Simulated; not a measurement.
Reactions of C₃H₇BSi, SMILES `C#CB[SiH2]C`.

Gas-phase electronic energies from the program, PBE0-D4/def2-TZVP geometries. CCSD(T)/CBS adds triple-zeta CCSD(T) − MP2 to the extrapolated MP2 energy (def2 sets, frozen cores). This one scheme is used for every species. For Ga, Se outer-core shells are correlated without core-valence functions, which leaves a few kJ/mol of doubt a bond. Scalar relativity is left out up to krypton. Each species was taken in one conformer, which may not be the lowest.

**Question.** Order these by ΔE at CCSD(T)/CBS, lowest first. (Estimate.)
A. `C#CB[SiH2]C` + `O[SiH3]` → `C[SiH2]O[SiH3]` + `BC#C`
B. `C#CB[SiH2]C` + `B[SeH]` → `B[Se][SiH2]C` + `BC#C`
C. `C#CB[SiH2]C` + `[ZnH2]` → `C#C[BH][ZnH]` + `C[SiH3]`
D. `C#CB[SiH2]C` + `S[SiH2][GaH2]` → `C[SiH2]S[SiH2][GaH2]` + `BC#C`
E. `C#CB[SiH2]C` + CH₃OH → `C#COC` + `B[SiH2]C`
F. `C#CB[SiH2]C` + HCl → `C[SiH2]BCl` + `C#C`
G. `C#CB[SiH2]C` + `C[NH][AlH2]` → `C[SiH2][N](C)[AlH2]` + `BC#C`
H. `C#CB[SiH2]C` + CH₃SH → `C#CSC` + `B[SiH2]C`

**Answer.** A (-1.32 eV), D (-0.93 eV), B (-0.80 eV), G (-0.72 eV), F (-0.40 eV), C (-0.03 eV), H (+0.97 eV), E (+1.56 eV).

Largest T1 diagnostic: 0.016, for `[ZnH2]`.

Wall-clock times of runs on species here: PBE0-D4/def2-TZVP vibrational analysis (16 runs), 1.5 s to 6.1 min each. They ran on 2 to 4 threads of various AMD EPYC, Arm Neoverse and Intel Xeon processors (where recorded), plus one NVIDIA H100 GPU for one of the runs. Some shared hosts and GPUs; development build.
